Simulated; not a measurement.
`BC([SiH3])B[SiH3]` + `CC[SiH2]F` → `F[SiH2]CC[SiH3]` + `BC(B)[SiH3]`  (formal exchange of groups at the Si–B bond)

Isolated molecules relaxed with PBE0-D4/def2-TZVP; ΔE leaves out vibrations. CBS: MP2 limit from def2 TZ/QZ plus the TZ coupled-cluster correction, frozen cores. This one scheme is used for every species. Each species was taken in one conformer, which may not be the lowest.

```csv
level,ΔE (eV)
CCSD/def2-TZVPP,-0.03
MP2/def2-QZVPP,-0.07
```

Problem. What does CCSD(T)/CBS give? (An estimate is asked.)

Solution. Computed: -0.02 eV. The listed levels differ from it by -0.01, -0.05 eV.

Largest T1 diagnostic among the species: 0.013.

From PBE to PBE0 (25 % exact exchange), in def2-TZVPP and without D4, ΔE moves by −0.03 eV. In def2-TZVPP, CCSD(T) changes the Hartree–Fock value by +0.12 eV (the triples alone add +0.02 eV) and MP2 changes it by +0.07 eV.

CCSD(T)/CBS has its own doubt, a few kJ/mol and more with outer-core shells, so smaller differences from it don't rank the levels.

Wall times of runs on species here: CCSD(T)/def2-TZVPP single point (4 runs), 7.5 s to 15 min each. They ran on 2 to 4 threads of various AMD EPYC and Arm Neoverse processors, plus one NVIDIA H100 GPU for one of the runs. Shared hosts and GPUs; development build.
